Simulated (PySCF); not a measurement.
Match each property card to its molecule.

Structures:
1. `FC(F)/C=C\[C@@H]1CO1`
2. `CC[SeH]`
3. `C=COC=C(F)F`

Card P (geometry PBE0-D3(BJ)/def2-SVP):
* Rotational constants A, B, C: 6.267, 1.447, 1.298 GHz
* Static isotropic polarisability (wB97X-D/def2-SVPD): 56.5 au
* Lowest singlet excitation (TDDFT wB97X-D/def2-SVPD): 6.55 eV (189 nm, f = 0.299)
* Strongest line among the 6 lowest singlet transitions (TDDFT wB97X-D/def2-SVPD): S1 at 6.55 eV (189 nm, f = 0.299)
* Dipole moment (wB97X-D/def2-SVPD): 1.61 D
* Point group: C1
* HOMO energy (wB97X-D/def2-SVPD): -8.79 eV

Card Q (geometry PBE0-D3(BJ)/def2-SVP):
* Rotational constants A, B, C: 3.888, 1.359, 1.190 GHz
* Static isotropic polarisability (wB97X-D/def2-SVPD): 63.6 au
* Dipole moment (wB97X-D/def2-SVPD): 3.51 D
* Point group: C1
* Strongest line among the 10 lowest singlet transitions (TDDFT wB97X-D/def2-SVPD): S2 at 6.67 eV (186 nm, f = 0.315)

Card R (geometry PBE0-D3(BJ)/def2-SVP):
* Rotational constants A, B, C: 27.538, 3.608, 3.395 GHz
* Static isotropic polarisability (wB97X-D/def2-SVPD): 55.8 au
* Largest of the computed one-bond spin–spin couplings (means over like bonds) (B3LYP/pcJ-1 (pcSseg-1 on Se)): 13C–1H +146.7 (×2), 13C–1H +134.2 (×3), 13C–13C +39.1 Hz
* 13C chemical shifts (computed TMS as zero) by class (GIAO PBE0/pcSseg-1): 23.1 (1 C), 22.8 (1 C) ppm
* Isotropic shieldings of nuclei other than C and H, by class (GIAO PBE0/pcSseg-1): 1749 (1 Se) ppm
* Lowest singlet excitation (TDDFT wB97X-D/def2-SVPD): 4.91 eV (253 nm, f = 0.003)
* Vertical ionisation energy (ΔSCF wB97X-D/def2-SVPD): 8.87 eV

Species are written as SMILES; each is one conformer at its optimised geometry, gas phase, non-relativistic unless stated; the electronic structure was computed with PySCF and density fitting. NMR classes are plain means over equivalent atoms (diastereotopic ones count apart unless rotation or inversion swaps them), as if these changed places fast.

**Question.** Which card belongs to which structure?

**Answer.** P = 3, Q = 1, R = 2. What ties each card to its structure:
- 1 (card Q), C5H6F2O, monoisotopic mass 120.0 u, 8 heavy atoms: an asymmetric top with C = 1.190 GHz, the lowest such constant on the cards; polarisability 63.6 au for 62 electrons, the largest shown; dipole 3.51 D.
- 2 (card R), C2H6Se, monoisotopic mass 110.0 u, 3 heavy atoms: 2 C in 2 classes; the least shielded carbon (23.1 ppm) is a methyl carbon; an asymmetric top with C = 3.395 GHz, the highest such constant on the cards; polarisability 55.8 au for 52 electrons, the smallest shown. NMR values of atoms bound to Se lack the spin–orbit term that these neighbours bring.
- 3 (card P), C4H4F2O, monoisotopic mass 106.0 u, 7 heavy atoms: an asymmetric top with C = 1.298 GHz; polarisability 56.5 au for 54 electrons; dipole 1.61 D.

Time and hardware: 8 timed runs behind this (inputs of 9 to 14 atoms) took 5.6 s to 2 min of wall time each (median 38 s), on one thread (processor not recorded). Among them: PBE0/pcSseg-1 NMR shielding (9 atoms), 5.6 s; TDDFT wB97X-D/def2-SVPD (3 runs, 9 to 14 atoms), 16 s to 2 min each; PBE0-D3(BJ)/def2-SVP geometry optimisation (3 runs, 9 to 14 atoms), 15 to 85 s each. This isn't a like-for-like benchmark.
